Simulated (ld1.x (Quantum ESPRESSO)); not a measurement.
# Pseudopotential generation for Fr (Z = 87): TM, PBE, scalar-relativistic.

francium, norm-conserving Troullier–Martins (Kleinman–Bylander form), made with ld1.x (Quantum ESPRESSO) 7.5 (PBE, scalar-relativistic). Core [Xe] 4f14 5d10, reference 6s2 6p6 6d0 7s0 7p0 (charge +1). Waves: 6p (bound): rc 3.70 bohr; 6d (bound, empty): rc 4.20 bohr; 6s (bound): rc 2.30 bohr. Local part: the s channel. Core correction: Bessel-smoothed model core inside 2.05 bohr.

All-electron outer shells of the reference configuration (PBE, scalar-relativistic, ld1.x):

```csv
shell,level (eV),outermost node (bohr),outermost maximum (bohr)
5d,-62.92,0.47,0.90
6s,-33.74,0.88,1.58
6p,-17.41,1.01,1.93
7s,-5.94,2.10,4.14
6d,-4.06,1.28,3.27
7p,-3.34,2.70,5.52
```

What the tests gave:

```
Cutoffs needed      : 25 Ry and 35 Ry (the cutoffs (Ry, on a coarse ladder) from which the occupation-weighted sum of valence levels, in a spherical-Bessel basis at the reference potential, stays within 10 and 1 mRy of its value at 400 Ry)
Ghost test          : no extra level below or beside the all-electron valence levels (p, d, s, f tested) (spherical-Bessel basis up to 400 Ry, 20 bohr box)
Configuration tests : 5 of 7 tests not solved or not reliable; not counted: 6s2 6p5 6d0 7s1 7p0 (solver errors, printed error -2.4 eV); 6s1 6p6 6d0 7s1 7p0 (solver errors, printed error -2.4 eV); 6s2 6p6 6d0 7s1 7p0 (solver errors, printed error -1.9 eV); 2 more
```

Generation and tests took about 3.2 s on one core of a shared server CPU.
